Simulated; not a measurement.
`[SiH3][SiH](Cl)Br` + `C/N=C\N` → `C/N=C/N[SiH3]` + `Cl[SiH2]Br`  (cleavage of the Si–Si bond)

Program: an electronic-structure code. Geometries: PBE0-D4/def2-TZVP. ΔE: electronic, gas phase. CCSD(T)/CBS is the MP2 limit (def2-TZVPP, def2-QZVPP) plus CCSD(T) − MP2 in def2-TZVPP, frozen cores. Double bonds are as drawn, so ΔE can hold a change between cis and trans. Functionals use def2-TZVPP. B3LYP here is the variant with VWN-RPA as its local correlation; programs differ in this. For Br outer-core shells are correlated without core-valence functions, which leaves a few kJ/mol of doubt a bond. Scalar relativity is left out up to krypton. Each species was taken in one conformer, which may not be the lowest.

```json
{"level": "PBE-D4", "ΔE (kJ/mol)": "-39.7", "difference from CCSD(T)/CBS": "20.4"}
{"level": "r2SCAN-D4", "ΔE (kJ/mol)": "-52.7", "difference from CCSD(T)/CBS": "7.4"}
{"level": "PBE0-D4", "ΔE (kJ/mol)": "-45.9", "difference from CCSD(T)/CBS": "14.2"}
{"level": "B3LYP-D4", "ΔE (kJ/mol)": "-57.3", "difference from CCSD(T)/CBS": "2.8"}
{"level": "ωB97X-V", "ΔE (kJ/mol)": "-57.9", "difference from CCSD(T)/CBS": "2.2"}
{"level": "ωB97M-V", "ΔE (kJ/mol)": "-63.3", "difference from CCSD(T)/CBS": "-3.2"}
{"level": "B2PLYP", "ΔE (kJ/mol)": "-63.8", "difference from CCSD(T)/CBS": "-3.7"}
{"level": "PBE", "ΔE (kJ/mol)": "-40.6", "difference from CCSD(T)/CBS": "19.5"}
{"level": "r2SCAN", "ΔE (kJ/mol)": "-52.7", "difference from CCSD(T)/CBS": "7.4"}
{"level": "PBE0", "ΔE (kJ/mol)": "-46.9", "difference from CCSD(T)/CBS": "13.2"}
{"level": "B3LYP", "ΔE (kJ/mol)": "-59.3", "difference from CCSD(T)/CBS": "0.8"}
{"level": "HF/def2-TZVPP", "ΔE (kJ/mol)": "-77.8", "difference from CCSD(T)/CBS": "-17.7"}
{"level": "MP2/def2-TZVPP", "ΔE (kJ/mol)": "-68.8", "difference from CCSD(T)/CBS": "-8.7"}
{"level": "SCS-MP2/def2-TZVPP", "ΔE (kJ/mol)": "-71.8", "difference from CCSD(T)/CBS": "-11.7"}
{"level": "CCSD/def2-TZVPP", "ΔE (kJ/mol)": "-64.5", "difference from CCSD(T)/CBS": "-4.4"}
{"level": "CCSD(T)/def2-TZVPP", "ΔE (kJ/mol)": "-62.3", "difference from CCSD(T)/CBS": "-2.2"}
{"level": "HF/def2-QZVPP", "ΔE (kJ/mol)": "-79.2", "difference from CCSD(T)/CBS": "-19.1"}
{"level": "MP2/def2-QZVPP", "ΔE (kJ/mol)": "-68.1", "difference from CCSD(T)/CBS": "-8.0"}
{"level": "SCS-MP2/def2-QZVPP", "ΔE (kJ/mol)": "-71.0", "difference from CCSD(T)/CBS": "-10.9"}
{"level": "HF/CBS(def2)", "ΔE (kJ/mol)": "-79.4", "difference from CCSD(T)/CBS": "-19.3"}
{"level": "MP2/CBS(def2)", "ΔE (kJ/mol)": "-66.6", "difference from CCSD(T)/CBS": "-6.5"}
{"level": "CCSD/CBS(def2)", "ΔE (kJ/mol)": "-62.3", "difference from CCSD(T)/CBS": "-2.2"}
{"level": "CCSD(T)/CBS", "ΔE (kJ/mol)": "-60.1", "difference from CCSD(T)/CBS": "0"}
```

Largest T1 diagnostic among the species: 0.013.

From PBE to PBE0 (25 % exact exchange), in def2-TZVPP and without D4, ΔE moves by −6.3 kJ/mol. In def2-TZVPP, CCSD(T) changes the Hartree–Fock value by +15.5 kJ/mol (the triples alone add +2.1 kJ/mol) and MP2 changes it by +9.0 kJ/mol.

CCSD(T)/CBS has its own doubt, a few kJ/mol and more with outer-core shells, so smaller differences from it don't rank the levels.

Wall times of runs on species here (5 to 13 atoms): PBE-D4/def2-TZVPP single point (4 runs), 2 to 2.9 s each; B3LYP-D4/def2-TZVPP single point (4 runs), 3.4 to 5.5 s each; B97M-V/def2-TZVPP single point (3 runs), 4.9 to 10 s each; wB97M-V/def2-TZVPP single point (4 runs), 6.5 to 13 s each; PBE0-D4/def2-TZVP relaxation (4 runs), 13 to 37 s each; PBE0-D4/def2-TZVP vibrational analysis (3 runs), 38 s to 1.9 min each. They ran on 2 to 4 threads of various Arm Neoverse and Intel Xeon processors (where recorded). Some hosts were shared, and the program was a development build.
